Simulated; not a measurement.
Born–Oppenheimer molecular dynamics of CH₅AlCl₂ (9 atoms, charge 0, multiplicity 1). It starts at the highest image of a converged band, a first-order saddle point between two minima.

All numbers below come from an electronic-structure code, RHF/def2-SVP.

| Property | Result |
| --- | --- |
| ensemble | NVE (velocity Verlet) |
| time step | 0.5 fs |
| steps asked | 200 |
| starting velocities drawn for | 100 K |
| seed | 9913 |

Frames 1 fs apart, positions in Å, forces in eV/Å.

Velocities at 55 fs (Å/ps):

```
Al 1.00 -13.15 -11.71
Cl -0.14 -0.84 9.23
C -5.08 5.48 0.47
H 8.31 10.60 -11.48
H -0.49 1.47 4.20
H -33.37 20.67 9.29
Cl 2.62 3.96 1.81
H -14.47 68.75 -24.83
H -13.14 75.41 -57.61
```

```xyz
9
Properties=species:S:1:pos:R:3:forces:R:3 time_fs=55 energy_less_start_eV=-1.455 T=1710
Al -0.016 -0.035 0.115 -0.98 -0.25 -0.30
Cl 0.069 -0.053 2.139 -0.21 -0.06 1.70
C 1.557 0.221 -0.830 0.59 0.83 -1.75
H 2.205 -0.641 -0.961 0.21 -0.06 0.17
H 1.169 0.480 -1.836 0.52 -0.03 0.20
H 2.121 1.093 -0.467 0.05 -0.39 -0.03
Cl -1.847 -0.206 -0.887 -0.18 -0.04 0.01
H -0.806 4.377 -0.922 -0.24 2.35 1.82
H -0.874 5.045 -0.401 0.24 -2.35 -1.82
9
Properties=species:S:1:pos:R:3:forces:R:3 time_fs=56 energy_less_start_eV=-1.565 T=1828
Al -0.015 -0.049 0.103 -1.00 -0.25 0.33
Cl 0.068 -0.054 2.148 -0.22 -0.07 1.23
C 1.552 0.227 -0.830 0.87 0.59 -1.69
H 2.215 -0.631 -0.971 0.13 0.16 0.27
H 1.171 0.481 -1.831 0.39 0.06 -0.03
H 2.087 1.112 -0.458 0.14 -0.42 -0.03
Cl -1.845 -0.202 -0.885 -0.32 -0.07 -0.07
H -0.821 4.456 -0.939 -0.17 1.63 1.17
H -0.886 5.110 -0.467 0.16 -1.63 -1.17
9
Properties=species:S:1:pos:R:3:forces:R:3 time_fs=57 energy_less_start_eV=-1.623 T=1888
Al -0.014 -0.062 0.092 -0.98 -0.24 0.90
Cl 0.068 -0.055 2.158 -0.22 -0.08 0.79
C 1.548 0.233 -0.832 1.12 0.30 -1.55
H 2.225 -0.619 -0.979 0.06 0.33 0.35
H 1.177 0.483 -1.827 0.24 0.16 -0.33
H 2.056 1.127 -0.449 0.26 -0.37 0.00
Cl -1.842 -0.198 -0.883 -0.46 -0.09 -0.15
H -0.838 4.551 -0.945 0.04 -0.49 -0.33
H -0.896 5.160 -0.543 -0.04 0.49 0.33
9
Properties=species:S:1:pos:R:3:forces:R:3 time_fs=58 energy_less_start_eV=-1.479 T=1737
Al -0.014 -0.075 0.080 -0.92 -0.22 1.40
Cl 0.068 -0.056 2.168 -0.23 -0.10 0.38
C 1.545 0.240 -0.835 1.27 0.05 -1.40
H 2.236 -0.603 -0.984 0.02 0.42 0.40
H 1.185 0.486 -1.825 0.11 0.24 -0.59
H 2.027 1.138 -0.440 0.37 -0.28 0.04
Cl -1.840 -0.195 -0.882 -0.61 -0.12 -0.23
H -0.855 4.639 -0.955 0.30 -3.32 -1.96
H -0.907 5.215 -0.616 -0.30 3.31 1.95
9
Properties=species:S:1:pos:R:3:forces:R:3 time_fs=59 energy_less_start_eV=-1.497 T=1755
Al -0.015 -0.089 0.070 -0.82 -0.19 1.82
Cl 0.067 -0.057 2.178 -0.22 -0.12 0.02
C 1.542 0.246 -0.839 1.27 -0.06 -1.33
H 2.248 -0.584 -0.985 0.06 0.39 0.41
H 1.193 0.492 -1.829 0.04 0.29 -0.70
H 2.001 1.147 -0.431 0.45 -0.16 0.08
Cl -1.837 -0.191 -0.880 -0.77 -0.14 -0.31
H -0.869 4.699 -0.981 0.25 -2.97 -1.53
H -0.921 5.300 -0.672 -0.25 2.96 1.53
9
Properties=species:S:1:pos:R:3:forces:R:3 time_fs=60 energy_less_start_eV=-1.597 T=1859
Al -0.015 -0.102 0.059 -0.68 -0.14 2.17
Cl 0.067 -0.058 2.188 -0.22 -0.14 -0.31
C 1.541 0.253 -0.844 1.14 -0.01 -1.37
H 2.259 -0.561 -0.982 0.15 0.26 0.39
H 1.203 0.501 -1.840 0.05 0.27 -0.59
H 1.979 1.154 -0.421 0.48 -0.07 0.10
Cl -1.835 -0.187 -0.878 -0.92 -0.16 -0.38
H -0.881 4.731 -1.022 -0.01 0.07 0.03
H -0.937 5.412 -0.714 0.01 -0.07 -0.03
9
Properties=species:S:1:pos:R:3:forces:R:3 time_fs=61 energy_less_start_eV=-1.498 T=1755
Al -0.016 -0.116 0.050 -0.50 -0.08 2.45
Cl 0.067 -0.059 2.198 -0.21 -0.17 -0.60
C 1.541 0.259 -0.850 0.92 0.17 -1.49
H 2.273 -0.536 -0.975 0.27 0.08 0.33
H 1.213 0.512 -1.856 0.13 0.20 -0.32
H 1.962 1.160 -0.410 0.45 -0.03 0.08
Cl -1.834 -0.183 -0.877 -1.06 -0.18 -0.45
H -0.892 4.764 -1.063 -0.17 2.15 0.87
H -0.953 5.523 -0.755 0.17 -2.15 -0.87
9
Properties=species:S:1:pos:R:3:forces:R:3 time_fs=62 energy_less_start_eV=-1.408 T=1658
Al -0.017 -0.129 0.042 -0.28 -0.01 2.66
Cl 0.066 -0.060 2.208 -0.20 -0.19 -0.86
C 1.542 0.266 -0.857 0.73 0.41 -1.59
H 2.289 -0.510 -0.965 0.36 -0.09 0.26
H 1.224 0.525 -1.875 0.22 0.11 0.02
H 1.950 1.166 -0.399 0.37 -0.05 0.02
Cl -1.832 -0.179 -0.876 -1.20 -0.19 -0.51
H -0.906 4.816 -1.096 -0.22 2.83 1.03
H -0.967 5.615 -0.805 0.22 -2.83 -1.03
9
Properties=species:S:1:pos:R:3:forces:R:3 time_fs=63 energy_less_start_eV=-1.464 T=1719
Al -0.018 -0.143 0.034 -0.04 0.08 2.81
Cl 0.065 -0.061 2.218 -0.19 -0.22 -1.09
C 1.542 0.273 -0.866 0.63 0.59 -1.58
H 2.308 -0.485 -0.952 0.37 -0.18 0.18
H 1.237 0.539 -1.895 0.30 0.02 0.30
H 1.941 1.172 -0.387 0.26 -0.09 -0.06
Cl -1.831 -0.175 -0.874 -1.32 -0.20 -0.57
H -0.921 4.895 -1.120 -0.18 2.36 0.76
H -0.979 5.680 -0.864 0.18 -2.36 -0.76
9
Properties=species:S:1:pos:R:3:forces:R:3 time_fs=64 energy_less_start_eV=-1.558 T=1817
Al -0.019 -0.157 0.027 0.21 0.18 2.91
Cl 0.065 -0.062 2.227 -0.18 -0.25 -1.28
C 1.544 0.280 -0.876 0.68 0.63 -1.41
H 2.331 -0.461 -0.938 0.25 -0.17 0.10
H 1.253 0.553 -1.911 0.34 -0.04 0.45
H 1.934 1.177 -0.375 0.13 -0.13 -0.15
Cl -1.830 -0.172 -0.873 -1.43 -0.21 -0.61
H -0.938 4.995 -1.136 -0.03 0.43 0.12
H -0.990 5.724 -0.930 0.03 -0.43 -0.12
9
Properties=species:S:1:pos:R:3:forces:R:3 time_fs=65 energy_less_start_eV=-1.460 T=1712
Al -0.020 -0.170 0.022 0.47 0.28 2.95
Cl 0.064 -0.063 2.236 -0.17 -0.28 -1.46
C 1.546 0.288 -0.887 0.84 0.50 -1.06
H 2.356 -0.439 -0.923 0.04 -0.08 0.02
H 1.273 0.567 -1.923 0.33 -0.06 0.43
H 1.929 1.180 -0.366 0.01 -0.14 -0.23
Cl -1.830 -0.168 -0.872 -1.52 -0.22 -0.65
H -0.956 5.099 -1.151 0.19 -2.89 -0.67
H -1.000 5.764 -0.997 -0.19 2.89 0.67
9
Properties=species:S:1:pos:R:3:forces:R:3 time_fs=66 energy_less_start_eV=-1.377 T=1626
Al -0.021 -0.183 0.018 0.73 0.40 2.94
Cl 0.063 -0.065 2.245 -0.16 -0.31 -1.61
C 1.549 0.296 -0.898 1.03 0.25 -0.56
H 2.381 -0.418 -0.908 -0.22 0.04 -0.07
H 1.295 0.580 -1.931 0.27 -0.04 0.24
H 1.923 1.182 -0.358 -0.08 -0.11 -0.27
Cl -1.830 -0.165 -0.872 -1.58 -0.22 -0.67
H -0.971 5.176 -1.173 0.25 -4.02 -0.70
H -1.012 5.831 -1.058 -0.25 4.02 0.70
```

Of the whole run (100 fs, mean temperature of the second half 1512 K): The conserved energy stayed within 0.62 meV per atom of its start (net change -0.17 meV per atom), so the integration is sound. The kinetic energy rose, since the run started high on the potential surface and went downhill. It ends in pieces (CH3AlCl2 + H2), so much of that is their flight and rotation, not heat. A run of 0.1 ps of so small a system gives no equilibrium averages. The orbitals stay closed-shell, which can raise the energy where a bond breaks towards radicals; this wasn't checked here.

Time of the run: 5 min on 1 thread of Intel(R) Xeon(R) Platinum 8488C (Sapphire Rapids), on a shared host, peak memory 0.19 GiB.
